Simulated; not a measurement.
Relaxation of B2H2 (start arrangement: linear). Method: frozen-core CCSD(T)/def2-TZVP, restricted.

Input:
```yaml
crystal:
  periodic: [false, false, false]
  atoms:
    - { symbol: B, position_ang: [0.0, 0.0, -0.84] }
    - { symbol: B, position_ang: [0.0, 0.0, 0.84] }
    - { symbol: H, position_ang: [0.0, 0.0, -1.99] }
    - { symbol: H, position_ang: [0.0, 0.0, 1.99] }
basis:
  gaussian: { orbitals: def2-TZVP }
correlation:
  method: ccsd_t
scf:
  omitted_lower_state_checks: [cluster_reference, increment]
magnetization:
  spin_polarized: false
relax:
  f_tol: 0.004
  max_steps: 150
  escape_saddle: false
```

Output:

```
[...]
perturbative correction -0.24739793 eV, -0.0090917061 hartree
the calculation of the forces begins
relax step   1: F+E_penalty+E_count = -1376.53679177 eV  Δ(F+E_penalty+E_count) = +0.000e0 eV  max|allowed force component| = 4.291e0 eV/Å  Δτ_max = 0.0000 Å  (68 SCF iters, accepted)
these checks for a lower state are left out or cut short: starts, cluster_reference, orbital_swaps, neighbouring_geometries, increment
integrals: 0.04 GiB planned
540 factors; integrals over basis functions are off by at most 4.0e-4 eV
mean field: 0.09 GiB planned
mean field evaluation 32: about -1371.1549 eV, gradient 2.2e-6 eV
mean field -1371.15492022 eV, -50.3890139159 hartree, gradient 2.3e-6 eV, S^2 0.000000; 0 other end points of the search recorded, 0 dependent functions left out; unrestricted orbitals would lower it
2 core orbitals not correlated
reference -1371.15492022 eV, -50.3890139159 hartree; 4, 4 occupied and 68, 68 virtual orbitals, 540 factors
densities: 0.21 GiB planned
second order -4.56394320 eV of doubles, -0.00000000 eV of singles
coupled cluster: 0.16 GiB planned
cycle   1  -5.16673548 eV  change   -6.0e-1 eV  update   6.7e-2  0.11 s
cycle   2  -5.42486379 eV  change   -2.6e-1 eV  update   2.8e-2  0.08 s
cycle   3  -5.44987485 eV  change   -2.5e-2 eV  update   1.2e-2  0.08 s
cycle   4  -5.45125073 eV  change   -1.4e-3 eV  update   8.0e-3  0.08 s
cycle   5  -5.45390117 eV  change   -2.7e-3 eV  update   5.9e-3  0.07 s
cycle   6  -5.45851863 eV  change   -4.6e-3 eV  update   3.3e-3  0.08 s
cycle   7  -5.46033452 eV  change   -1.8e-3 eV  update   1.1e-3  0.08 s
cycle   8  -5.46017342 eV  change    1.6e-4 eV  update   2.4e-4  0.10 s
cycle   9  -5.46010033 eV  change    7.3e-5 eV  update   6.1e-5  0.08 s
cycle  10  -5.46010847 eV  change   -8.1e-6 eV  update   1.9e-5  0.11 s
cycle  11  -5.46011356 eV  change   -5.1e-6 eV  update   6.2e-6  0.09 s
cycle  12  -5.46011248 eV  change    1.1e-6 eV  update   1.5e-6  0.08 s
perturbative tasks: 0 of 40
perturbative tasks: 32 of 40
perturbative correction -0.22599149 eV, -0.0083050340 hartree
the calculation of the forces begins
relax step   2: F+E_penalty+E_count = -1376.84102418 eV  Δ(F+E_penalty+E_count) = -3.042e-1 eV  max|allowed force component| = 5.922e-1 eV/Å  Δτ_max = 0.0670 Å  (28 SCF iters, accepted)
these checks for a lower state are left out or cut short: starts, cluster_reference, orbital_swaps, neighbouring_geometries, increment
integrals: 0.04 GiB planned
540 factors; integrals over basis functions are off by at most 4.0e-4 eV
mean field: 0.09 GiB planned
mean field -1371.16531186 eV, -50.3893958018 hartree, gradient 1.0e-6 eV, S^2 0.000000; 0 other end points of the search recorded, 0 dependent functions left out; unrestricted orbitals would lower it
2 core orbitals not correlated
reference -1371.16531186 eV, -50.3893958018 hartree; 4, 4 occupied and 68, 68 virtual orbitals, 540 factors
densities: 0.21 GiB planned
second order -4.55835945 eV of doubles, -0.00000000 eV of singles
coupled cluster: 0.16 GiB planned
cycle   1  -5.16269533 eV  change   -6.0e-1 eV  update   6.6e-2  0.07 s
cycle   2  -5.41999719 eV  change   -2.6e-1 eV  update   2.8e-2  0.07 s
cycle   3  -5.44451022 eV  change   -2.5e-2 eV  update   1.2e-2  0.07 s
cycle   4  -5.44606449 eV  change   -1.6e-3 eV  update   8.1e-3  0.08 s
cycle   5  -5.44896567 eV  change   -2.9e-3 eV  update   6.0e-3  0.05 s
cycle   6  -5.45366758 eV  change   -4.7e-3 eV  update   3.3e-3  0.05 s
cycle   7  -5.45544434 eV  change   -1.8e-3 eV  update   1.1e-3  0.05 s
cycle   8  -5.45529094 eV  change    1.5e-4 eV  update   2.3e-4  0.05 s
cycle   9  -5.45522067 eV  change    7.0e-5 eV  update   5.8e-5  0.05 s
cycle  10  -5.45522811 eV  change   -7.4e-6 eV  update   1.8e-5  0.04 s
cycle  11  -5.45523256 eV  change   -4.5e-6 eV  update   5.9e-6  0.04 s
perturbative tasks: 0 of 40
perturbative tasks: 32 of 40
perturbative correction -0.22426325 eV, -0.0082415222 hartree
the calculation of the forces begins
relax step   3: F+E_penalty+E_count = -1376.84480767 eV  Δ(F+E_penalty+E_count) = -3.783e-3 eV  max|allowed force component| = 4.738e-2 eV/Å  Δτ_max = 0.0075 Å  (28 SCF iters, accepted)
these checks for a lower state are left out or cut short: starts, cluster_reference, orbital_swaps, neighbouring_geometries, increment
integrals: 0.04 GiB planned
540 factors; integrals over basis functions are off by at most 4.0e-4 eV
mean field: 0.09 GiB planned
mean field -1371.16380020 eV, -50.3893402492 hartree, gradient 6.1e-7 eV, S^2 0.000000; 0 other end points of the search recorded, 0 dependent functions left out; unrestricted orbitals would lower it
2 core orbitals not correlated
reference -1371.16380020 eV, -50.3893402492 hartree; 4, 4 occupied and 68, 68 virtual orbitals, 540 factors
densities: 0.21 GiB planned
second order -4.55953081 eV of doubles, -0.00000000 eV of singles
coupled cluster: 0.16 GiB planned
cycle   1  -5.16370380 eV  change   -6.0e-1 eV  update   6.6e-2  0.13 s
cycle   2  -5.42121980 eV  change   -2.6e-1 eV  update   2.8e-2  0.09 s
cycle   3  -5.44582754 eV  change   -2.5e-2 eV  update   1.2e-2  0.08 s
cycle   4  -5.44737183 eV  change   -1.5e-3 eV  update   8.0e-3  0.11 s
cycle   5  -5.45023888 eV  change   -2.9e-3 eV  update   6.0e-3  0.11 s
cycle   6  -5.45492464 eV  change   -4.7e-3 eV  update   3.3e-3  0.12 s
cycle   7  -5.45670943 eV  change   -1.8e-3 eV  update   1.1e-3  0.11 s
cycle   8  -5.45655610 eV  change    1.5e-4 eV  update   2.3e-4  0.05 s
cycle   9  -5.45648459 eV  change    7.2e-5 eV  update   5.9e-5  0.05 s
cycle  10  -5.45649195 eV  change   -7.4e-6 eV  update   1.8e-5  0.04 s
cycle  11  -5.45649664 eV  change   -4.7e-6 eV  update   6.0e-6  0.04 s
cycle  12  -5.45649590 eV  change    7.4e-7 eV  update   1.5e-6  0.04 s
perturbative tasks: 0 of 40
perturbative tasks: 32 of 40
perturbative correction -0.22458414 eV, -0.0082533148 hartree
the calculation of the forces begins
relax step   4: F+E_penalty+E_count = -1376.84488023 eV  Δ(F+E_penalty+E_count) = -7.256e-5 eV  max|allowed force component| = 3.178e-3 eV/Å  Δτ_max = 0.0018 Å  (24 SCF iters, accepted)
these checks for a lower state are left out or cut short: cluster_reference, increment
integrals: 0.04 GiB planned
540 factors; integrals over basis functions are off by at most 4.0e-4 eV
mean field: 0.09 GiB planned
mean field evaluation 64: about -1371.1638 eV, gradient 3.0e-5 eV
mean field -1371.16380020 eV, -50.3893402492 hartree, gradient 6.1e-7 eV, S^2 0.000000; 3 other end points of the search recorded, 0 dependent functions left out; unrestricted orbitals would lower it
2 core orbitals not correlated
reference -1371.16380020 eV, -50.3893402492 hartree; 4, 4 occupied and 68, 68 virtual orbitals, 540 factors
densities: 0.21 GiB planned
second order -4.55953081 eV of doubles, -0.00000000 eV of singles
coupled cluster: 0.16 GiB planned
cycle   1  -5.16370380 eV  change   -6.0e-1 eV  update   6.6e-2  0.15 s
cycle   2  -5.42121980 eV  change   -2.6e-1 eV  update   2.8e-2  0.11 s
cycle   3  -5.44582754 eV  change   -2.5e-2 eV  update   1.2e-2  0.10 s
cycle   4  -5.44737182 eV  change   -1.5e-3 eV  update   8.0e-3  0.05 s
cycle   5  -5.45023890 eV  change   -2.9e-3 eV  update   6.0e-3  0.05 s
cycle   6  -5.45492464 eV  change   -4.7e-3 eV  update   3.3e-3  0.06 s
cycle   7  -5.45670937 eV  change   -1.8e-3 eV  update   1.1e-3  0.06 s
cycle   8  -5.45655619 eV  change    1.5e-4 eV  update   2.3e-4  0.06 s
cycle   9  -5.45648453 eV  change    7.2e-5 eV  update   5.9e-5  0.05 s
cycle  10  -5.45649200 eV  change   -7.5e-6 eV  update   1.8e-5  0.06 s
cycle  11  -5.45649653 eV  change   -4.5e-6 eV  update   6.0e-6  0.04 s
perturbative tasks: 0 of 40
perturbative tasks: 32 of 40
perturbative correction -0.22458406 eV, -0.0082533121 hartree
the calculation of the forces begins
Total energy: -1376.84488079 eV, -50.5981161102 hartree
Atom 0 at     0.000000     0.000000    -0.766483 Å, force     0.000000     0.000000    -0.003122 eV/Å
Atom 1 at    -0.000000     0.000000     0.766483 Å, force    -0.000000    -0.000000     0.003122 eV/Å
Atom 2 at    -0.000000    -0.000000    -1.943338 Å, force    -0.000000    -0.000000     0.003179 eV/Å
Atom 3 at    -0.000000    -0.000000     1.943338 Å, force    -0.000000     0.000000    -0.003179 eV/Å
Dipole moment:     0.000000    -0.000000    -0.000000 e Å
Checks for a lower state left out: cluster_reference, increment
```

Vibrations at the relaxed geometry, end of the output:

```
cycle   9  -5.45702582 eV  change    7.2e-5 eV  update   5.9e-5  0.04 s
cycle  10  -5.45703316 eV  change   -7.3e-6 eV  update   1.8e-5  0.04 s
cycle  11  -5.45703829 eV  change   -5.1e-6 eV  update   6.0e-6  0.04 s
cycle  12  -5.45703728 eV  change    1.0e-6 eV  update   1.5e-6  0.04 s
perturbative tasks: 0 of 40
perturbative tasks: 32 of 40
perturbative correction -0.22466698 eV, -0.0082563593 hartree
the calculation of the forces begins
Total energy: -1376.84488103 eV, -50.5981161189 hartree
Atom 0 at     0.000000     0.000000    -0.766482 Å, force     0.000000     0.000000    -0.003122 eV/Å
Atom 1 at     0.000000     0.000000     0.766482 Å, force    -0.000000    -0.000000     0.003122 eV/Å
Atom 2 at     0.000000     0.000000    -1.943338 Å, force     0.000000     0.000000     0.003179 eV/Å
Atom 3 at     0.000000     0.000000     1.943338 Å, force    -0.000000    -0.000000    -0.003179 eV/Å
Dipole moment:    -0.000000    -0.000000     0.000000 e Å
Vibrations: 252.78 591.03 609.71 798.66 1215.96 2799.42 2835.80 cm⁻¹, zero-point energy 0.564337 eV
Checks for a lower state left out: cluster_reference, increment
```

Outcome: the network of the start is kept, and the end is a linear chain H–B–B–H, SMILES B=B; minimum. This linear structure has bending modes that are not degenerate, as happens for one component of a Π or Δ state; one real determinant describes such a state only in part, and the triplet of the same configuration is expected lower. The log notes that the restricted HF determinant, a minimum among restricted ones, is lowered by spin polarisation, as is common in HF with low-lying triplets, stretched bonds or diradicals. The multiplicity was held at 1; other spin states were not compared, and one may lie lower. Bonds are judged by distance (1.2 times the sum of covalent radii, 1.32 for bridging hydrogen, 1.5 where pieces are held stiffly; atoms across a flat four-ring of two O, N, S or halogen bridges, and doubly bridged s-block atoms, are not joined).
